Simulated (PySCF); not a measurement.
Constitutional and geometric isomers with formula C5H6. All species are isolated molecules in the gas phase. One relaxed conformer stands for each flexible species; it need not be the lowest. Strings in code marks are SMILES.

Quantity: electronic energy of isomers of C5H6 relative to `C1=CCC=C1`, in kcal/mol.

Case: `CC=C1C=C1`. Geometry of `CC=C1C=C1` (neutral, multiplicity 1, Å):

```xyz
11

C     -1.7222    -0.4143    -0.1814
C     -0.6478     0.4955     0.3406
C      0.6467     0.3007     0.1378
C      2.0361     0.6436     0.2755
C      1.7559    -0.4420    -0.4069
H     -2.4125     0.1120    -0.8487
H     -1.2920    -1.2468    -0.7413
H     -2.3265    -0.8367     0.6280
H     -0.9537     1.3618     0.9168
H      2.7916     1.3083     0.6583
H      2.1243    -1.2822    -0.9699
```

Q: Give the electronic energy of isomers of C5H6 relative to `C1=CCC=C1` at the level B3LYP/6-31G* // B3LYP-D3(BJ)/def2-TZVP (PySCF).

A: 52.4 kcal/mol.
